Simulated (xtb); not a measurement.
C₅H₉O₃, charge -2, doublet, at a GFN2-xTB geometry of the parent state (a state made from the parent by changing its charge; the spin is typed, not shown lowest). The singly occupied orbital lies at +5.5 eV: the free dianion isn't bound in this calculation, and only the small basis holds its last electron, so the energy and charges don't describe a stable gas-phase ion.

Input for xtb:
```
$ xtb mol.xyz --gfn 2 --chrg -2 --uhf 1 --json

# file mol.xyz
17

C      2.76428167     0.02032316     0.86952861
C      1.61935046    -0.12416121    -0.12695538
O      1.74840559    -0.69107871    -1.19529565
O      0.53081980     0.45026855     0.33963106
C     -0.73141036     0.25234398    -0.30773061
C     -1.46598556     1.57603375    -0.39246745
C     -1.62289177    -0.78122846     0.52706274
O     -2.82637619    -0.90020259     0.05958777
H      3.71423001    -0.00073276     0.34211685
H      2.65562580     0.94510300     1.42887293
H      2.72735988    -0.81634912     1.56509304
H     -0.56533635    -0.16719652    -1.30447630
H     -1.41389722     2.08334797     0.56928856
H     -1.06289584     2.22800338    -1.16842192
H     -2.50371578     1.32524240    -0.60645914
H     -0.99847619    -1.73438772     0.52675964
H     -1.55575428    -0.39479586     1.59921369
```

**Question.** What is the computed total energy (GFN2-xTB (xtb 6.7.1))?

**Answer.** -27.6263 Eh

**Question.** Estimate the partial charges in atom order that GFN2-xTB returns for this input.

**Answer.** C1 -0.09, C2 0.18, O3 -0.72, O4 -0.41, C5 0.11, C6 -0.08, C7 0.19, O8 -0.80, H9 -0.04, H10 -0.04, H11 -0.05, H12 0.00, H13 0.00, H14 -0.02, H15 0.03, H16 -0.12, H17 -0.14
